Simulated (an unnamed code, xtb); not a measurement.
PBE-D3(BJ) against CCSD(T) for [hydrogen telluride]+, multiplicity 2. Each level is taken at its own relaxed geometries (xtb for GFN1-xTB, GFN2-xTB; the unnamed code for the rest; where no basis is named, def2-TZVP with def2 ECPs; correlated levels with the program's default frozen cores; DFT functionals carry a dispersion term only where D3 is named).

The structure compared is the lowest at CCSD(T) among those that both levels reach and that pass the checks made (modes over 15 cm⁻¹, clear bonding, no singlet with degenerate open orbitals and, where defined, T1 under 0.022 for singlets or 0.03 for open shells and <S²> within 0.1 of the pure value). Its geometry at PBE-D3(BJ):

```xyz
3

Te     0.1406     0.7824     0.0000
H     -1.2389    -0.1812     0.0000
H      1.0983    -0.6013     0.0000
```
Charge +1, spin multiplicity 2.

```json
[
 {"quantity": "mean Te–H bond (Å)", "GFN1-xTB": "1.628", "GFN2-xTB": "1.646", "HF": "1.648", "PBE-D3(BJ)": "1.683", "PBE0-D3(BJ)": "1.667", "MP2": "1.650", "CCSD(T)": "…"},
 {"quantity": "highest mode (cm⁻¹)", "GFN1-xTB": "2256", "GFN2-xTB": "1895", "HF": "2269", "PBE-D3(BJ)": "2056", "PBE0-D3(BJ)": "2142", "MP2": "2221", "CCSD(T)": "…"},
 {"quantity": "harmonic zero-point energy (kcal/mol)", "GFN1-xTB": "7.57", "GFN2-xTB": "6.46", "HF": "7.88", "PBE-D3(BJ)": "7.09", "PBE0-D3(BJ)": "7.38", "MP2": "7.64", "CCSD(T)": "…"}
]
```

### Question
Estimate the withheld CCSD(T) values from the levels shown.

### Answer

- mean Te–H bond (Å), CCSD(T): 1.662
- highest mode (cm⁻¹), CCSD(T): 2139
- harmonic zero-point energy (kcal/mol), CCSD(T): 7.38

PBE-D3(BJ) − CCSD(T): mean Te–H bond (Å) +0.021; highest mode (cm⁻¹) -83; harmonic zero-point energy (kcal/mol) -0.29.

The ab initio and DFT runs are unrestricted. Only some starts were tried; other isomers or loose complexes may lie lower. Modes are matched by rank, not by symmetry. 

CCSD(T) is a level with limits of its own, so these are differences from it and not errors. Differences are taken before rounding.
Like structures have the same bonds, angles within 12° and torsions within 30°; open shells and d-metal species must also agree within 0.045 Å and 12 % in the top mode, and such a diatomic may not be both longer by over 0.015 Å and stiffer by over 3 % at one level, to screen out the grossest mismatches of electronic state.
Spin–orbit coupling is left out, which matters for heavy atoms.
GFN1-xTB, GFN2-xTB: This xTB method has no spin polarisation; the multiplicity only sets the occupations.
CCSD(T): Frozen orbitals beyond the core potentials: 4.
Bonds are judged by distance (1.2 times the sum of covalent radii, 1.32 for bridging hydrogen, 1.5 where pieces are held stiffly; atoms across a flat four-ring of two O, N, S or halogen bridges, and doubly bridged s-block atoms, are not joined).
